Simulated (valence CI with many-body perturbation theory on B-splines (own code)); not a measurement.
**Mc44+: calculated level list**

Method: valence CI with perturbative core correlation (CI+MBPT): three valence electrons over a frozen Dirac-Fock core [Xe] 4f14, radial functions for each j: 7 s, 7 p, 8 d, 6 f, 4 g, 1 h, with the one-electron correlation potential Σ1 (screened to all orders), the two-electron term Σ2, the three-electron term Σ3, Breit, model QED; selected single and double excitations, second order for the rest, scaled by the run's own slope (own B-spline code, finite nucleus).

The last digits are not significant, and no measured levels were compared; by estimate large intervals hold to a few tenths of a per cent, small ones and those within an open d or f shell to about a per cent. The list stops below the first excitations out of the core. Only levels of the ground parity were solved; by the run's estimate the other parity begins above the list, which can be wrong where configurations are misplaced. The start configuration was taken from a lighter ion of the sequence.

Levels 1 to 16 of 16, with energies above the lowest level, (5d3/2^3) J=3/2. "Leading %" is the weight of the configuration and term that name the level; weights of strongly mixed levels are sums over their largest components and can fall short, so below about 35 % the name and the second component can differ from the true leading terms, or belong to a minority configuration. In the jj column 3d3/2^4 stands for four electrons in 3d with j = 3/2. Lifetimes count E1, E2, E3, M1 and M2 decay at the calculated energies, and are blank where another channel may lead or the interval is too uncertain; long ones can be off by a factor of two.

```tsv
No.	Configuration	Term	J	E (cm⁻¹)	Leading %	g	Second component	Lifetime	Leading jj
1	5d3	2D	3/2	0	42	0.760	39 % 5d3 4F		5d3/2^3 (100 %)
2	5d3	4F	5/2	362610	78	1.064	19 % 5d3 2D	977 ns	5d3/2^2 5d5/2 (100 %)
3	5d3	4P	3/2	376600	38	1.157	34 % 5d3 4F	1.26 μs	5d3/2^2 5d5/2 (100 %)
4	5d3	4P	1/2	392170	56	1.777	44 % 5d3 2P	3.33 μs	5d3/2^2 5d5/2 (100 %)
5	5d3	2H	9/2	392200	50	1.027	40 % 5d3 2G		5d3/2^2 5d5/2 (100 %)
6	5d3	2G	7/2	393090	50	1.034	25 % 5d3 4F	262 μs	5d3/2^2 5d5/2 (99 %)
7	5d3	2D	5/2	457920	52	1.205	25 % 5d3 2F	13.9 μs	5d3/2^2 5d5/2 (99 %)
8	5d3	4F	7/2	749430	73	1.144	25 % 5d3 2G	579 ns	5d3/2 5d5/2^2 (100 %)
9	5d3	4F	9/2	765080	48	1.133	39 % 5d3 2H	978 ns	5d3/2 5d5/2^2 (100 %)
10	5d3	4P	3/2	775040	40	1.099	36 % 5d3 2D	536 ns	5d3/2 5d5/2^2 (100 %)
11	5d3	2P	1/2	783340	56	1.551	44 % 5d3 4P	783 ns	5d3/2 5d5/2^2 (100 %)
12	5d3	4P	5/2	783810	49	1.341	29 % 5d3 2D	905 ns	5d3/2 5d5/2^2 (99 %)
13	5d3	2H	11/2	791130	100	1.086		2.57 μs	5d3/2 5d5/2^2 (100 %)
14	5d3	2F	7/2	812270	74	1.078	24 % 5d3 2G	2.02 μs	5d3/2 5d5/2^2 (100 %)
15	5d3	2F	5/2	813100	45	1.073	43 % 5d3 2D	1.58 μs	5d3/2 5d5/2^2 (99 %)
16	5d3	2D	3/2	867880	85	0.850	11 % 5d3 2P	1.20 μs	5d3/2 5d5/2^2 (99 %)
```

The ionisation energy to 5d2 3F_2 of the next ion comes out as 1728.8 eV. All 16 levels together are meant to be complete up to 1135900 cm⁻¹.

The calculation behind this took 60 s (wall time) on one thread of Arm Neoverse V1. The host was shared with other jobs, which can slow a run.
